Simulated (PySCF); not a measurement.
## `C[BH2-][BiH3+]`, CH8BBi: shieldings with and without spin–orbit coupling

Bonds (- single, = double, # triple, : aromatic): C1-B2 1.580 Å, B2-Bi3 2.632 Å. C1 carries H4, H5, H6; B2 carries H7, H8; Bi3 carries H9, H10, H11. Formal charges: B2 -1, Bi3 +1.

Calculated values (PySCF 2.14 with density-fitted X2C routines): GIAO shieldings, PBE0/pcJ-1 (dyall-v2z on Bi), isolated molecule, Gaussian nuclear model, structure from PBE0-D3(BJ)/def2-SVP.

Equivalent atoms are averaged.

Isotropic shieldings, Schrödinger Hamiltonian:
| atoms | σ (ppm) |
| --- | --- |
| Bi3 | 6643 |
| C1 | 182.2 |
| B2 | 96.2 |
| H4/H5/H6 | 30.85 |
| H7/H8 | 27.33 |
| H9/H10/H11 | 27.71 |

**Question.** Give the shieldings of the two-component calculation and the changes.

**Answer.** 
```
     atoms  place against the nearest atom past Zn  scalar change  spin change  σ, full (ppm)
       Bi3                                  itself            -29        +5371          11985
        C1                            2 bonds away           -4.1         -0.9          177.2
        B2                                  bonded          -23.7         +2.4           75.0
  H4/H5/H6                            3 bonds away          -0.21        +0.05          30.69
     H7/H8                            2 bonds away          -1.05        -0.64          25.64
H9/H10/H11                                  bonded          -0.63        -0.15          26.93
```

Scalar change: spin-free X2C less non-relativistic. Spin change: spin–orbit X2C less spin-free X2C; at a heavy nucleus it also holds the spin-dependent field terms, which shield all compounds of the element alike (a few ppm at F already). Among H and C the largest spin change is at C1 (2 bonds away): deshielded by 0.9 ppm, so its chemical shift rises against a spin-free estimate.

**Question.** How much does spin–orbit coupling lower the total energy, and what happens to the HOMO–LUMO gap?

**Answer.** With screened-nuclear spin–orbit coupling the energy falls by 735.8 eV, nearly all of it in the cores of the heavy atoms; the gap goes from 7.06 to 6.93 eV.

Timing: 3 timed runs behind this (PBE0/pcJ-1 Bi:dyall-v2z NMR shielding; inputs of 11 atoms) took 2 to 6.4 min of wall time each, on one thread of Intel Xeon Platinum 8175M. The hosts were shared, so the times are rough.
